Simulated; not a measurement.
Reactions of CH₅BFNSi, SMILES `FCB1N[SiH2]1`.

Isolated molecules relaxed with PBE0-D4/def2-TZVP; ΔE leaves out vibrations. CCSD(T)/CBS is the MP2 limit (def2-TZVPP, def2-QZVPP) plus CCSD(T) − MP2 in def2-TZVPP, frozen cores. This one scheme is used for every species. Functionals use def2-TZVPP. Elements past krypton have def2 core potentials. For Se, Te outer-core shells are correlated without core-valence functions, which leaves a few kJ/mol of doubt a bond. Scalar relativity is left out up to krypton. Each species was taken in one conformer, which may not be the lowest.

```
                                                             reaction  B2PLYP (eV)  PBE-D4 (eV)
`FCB1N[SiH2]1` + `OC(F)(F)[SiH3]` → `FB1N[SiH2]1` + `OC(F)([SiH3])CF`        -1.33        -1.25
                    `FCB1N[SiH2]1` + `CNCF` → `CB1N[SiH2]1` + `FCNCF`        -0.54        -0.56
            `FCB1N[SiH2]1` + H₂Te → `[TeH]B1N[SiH2]1` + fluoromethane        -0.62        -0.62
                `FCB1N[SiH2]1` + `CC(O)F` → `CC(F)OCF` + `B1N[SiH2]1`         0.33         0.38
                        `FCB1N[SiH2]1` + `BO` → `BOCF` + `B1N[SiH2]1`         0.46         0.52
               `FCB1N[SiH2]1` + `OC[SeH]` → `B1N[SiH2]1` + `OC[Se]CF`         0.24         0.22
            `FCB1N[SiH2]1` + `ClC[TeH]` → `[TeH]B1N[SiH2]1` + `FCCCl`        -0.87        -0.85
  `FCB1N[SiH2]1` + `C#C[SiH](F)Cl` → `ClB1N[SiH2]1` + `C#C[SiH](F)CF`         0.36         0.33
```

(1) Give the CCSD(T)/CBS values in the same order. (Best estimate.)

Largest T1 diagnostic: 0.014, for `B1N[SiH2]1`.

## Answers

(1) The calculation gave: -1.37, -0.54, -0.69, 0.33, 0.48, 0.21, -0.89, 0.38 eV.

Wall times of runs on species here (3 to 12 atoms): PBE-D4/def2-TZVPP single point (22 runs), 0.3 to 11 s each; PBE0-D4/def2-TZVP vibrational analysis (16 runs), 1.5 s to 3.9 min each. They ran on 2 to 4 threads of various AMD EPYC, Arm Neoverse and Intel Xeon processors (where recorded). Some hosts were shared, so the times are rough. The program was a development build.
